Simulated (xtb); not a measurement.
HAl, singlet, geometry from GFN2-xTB (such geometries of metal compounds can be far from the true shape), atoms displaced at random by about 0.02 Å a coordinate.

The xtb input:
```
$ xtb mol.xyz --gfn 2 --opt --json

# file mol.xyz
2

Al    -0.00580620     0.01407766    -0.12910711
H     -0.01891631     0.03305033     1.52029576
```

Problem. What is the computed total energy at the end of the optimisation (GFN2-xTB (xtb))?

Solution. -1.4878 Eh

Problem. What HOMO-LUMO gap does GFN2-xTB give?

Solution. 2.29 eV
